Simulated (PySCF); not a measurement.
HfTiH3Cl3O4

The system: HfTiH3Cl3O4, a molecule; neutral, singlet. The structure, one conformer, was relaxed in the gas phase by PBE0-D3(BJ)/def2-SVP. No frequency run checks that it is a minimum.

SMILES: [OH][Hf]([OH])([OH])[O][Ti]([Cl])([Cl])[Cl]

```xyz
12

O     0.467    1.191   -1.874
Hf   -0.095    1.127   -0.046
O     1.354    1.489    1.152
O    -1.536    2.354    0.260
O    -0.759   -0.761    0.315
Ti   -0.241   -2.385    0.258
Cl   -0.561   -3.315    2.209
Cl   -1.321   -3.419   -1.336
Cl    1.903   -2.296   -0.221
H     0.841    1.249   -2.751
H     2.148    1.678    1.646
H    -2.160    3.061    0.405
```
(Å; atoms numbered from 1)

Shieldings: GIAO PBE0/pcSseg-1, def2-SVP on Hf; none for Hf. Shifts are against computed references at the same level: H TMS (σ 31.27 ppm). Core levels by delta-SCF with SCAN, pcX-2 on the ionised atom and pcseg-1 elsewhere (x2c-SVPall past Kr), spin-free X2C (2p3/2 is the spin-free 2p value less a third of a first-order spin-orbit splitting); from the vacuum level, for chosen atoms.

Q: Give the shieldings and core levels atom by atom.

A: 
| atoms | bonded to | σ (ppm) | δ (ppm) | core level (eV) |
| --- | --- | --- | --- | --- |
| O1 | 1 Hf + 1 H | 162.7 | - | 1s 538.21 |
| O3 | 1 Hf + 1 H | 161.8 | - | 1s 538.20 |
| O4 | 1 Hf + 1 H | 165.5 | - | 1s 538.18 |
| O5 | 1 Hf + 1 Ti | -381.6 | - | 1s 537.49 |
| Ti6 | 3 Cl + 1 O | -658.0 | - | - |
| Cl7 | 1 Ti | 204.8 | - | 2p3/2 205.23 |
| Cl8 | 1 Ti | 208.1 | - | - |
| Cl9 | 1 Ti | 270.2 | - | - |
| H10 | 1 O | 28.50 | 2.76 | - |
| H11 | 1 O | 28.48 | 2.79 | - |
| H12 | 1 O | 28.71 | 2.56 | - |

Values are those of this one static structure; atoms that internal rotation interchanges would show their mean in an NMR spectrum.

Q: Which of O1, O3, O4, O5 holds its core electrons tightest, and by how much against the loosest?

A: O1 (bonded to 1 Hf + 1 H), by 0.72 eV over O5 (bonded to 1 Hf + 1 Ti).

Q: By CAM-B3LYP/def2-SVPD (TDDFT singlets, Tamm-Dancoff triplets, ionisation by delta-SCF), where does absorption start, and what does vertical ionisation take?

A: The lowest singlet lies at 4.71 eV (f 0.002), the strongest of the first 6 at 5.00 eV (f 0.031), the lowest triplet at 4.43 eV; vertical ionisation takes 11.07 eV.

Shieldings and excitations lack spin-orbit coupling, which matters at and next to atoms heavier than Zn. Atoms past Kr carry effective core potentials, except in core-level runs.

Timing: 3 timed runs behind this (inputs of 12 atoms) took 2 to 22 min of wall time each, on one thread of Arm Neoverse N1. Among them: PBE0/pcSseg-1 Hf:def2-SVP NMR shielding, 2 min; TDDFT CAM-B3LYP/def2-SVPD, 22 min. This isn't a like-for-like benchmark. The hosts were shared, so the times are rough.
